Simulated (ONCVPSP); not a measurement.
rhenium: ONCV pseudisation with LDA (Perdew-Zunger), scalar-relativistic reference atom.

- Element: Re (Z = 75)
- Generator: ONCVPSP 4.0.1
- Type: optimised norm-conserving Vanderbilt (ONCV)
- Functional: LDA (Perdew-Zunger)
- Relativity: scalar-relativistic
- Frozen core: [Xe] 4f14
- Valence charge: 7
- Reference configuration: 5d6 6s1
- Partial waves: 6s: rc 2.05 bohr, ncon 5, nbas 10, qcut 3.4 1/bohr, local; p scattering state at 0.41 Ha: rc 2.10 bohr, ncon 3, nbas 7, qcut 4.7 1/bohr, 3 projectors, debl 2.5 Ha; 5d: rc 2.75 bohr, ncon 4, nbas 8, qcut 6.9 1/bohr, 2 projectors, debl 0.5 Ha
- Local potential: the s channel
- Core correction: Teter function, fcfact 5, rcfact 1.75

(1) Is a potential produced?

Results:

(1) No. ONCVPSP 4.0.1 stopped with "optimize: ERROR ps0norm > uunorm, code will stop": the continuity conditions at rc already need more norm inside rc than the all-electron wave has, so norm conservation cannot be met. It happened in the s channel.

The ONCVPSP run behind this lasted 0.53 s of wall time on one thread (processor not recorded).
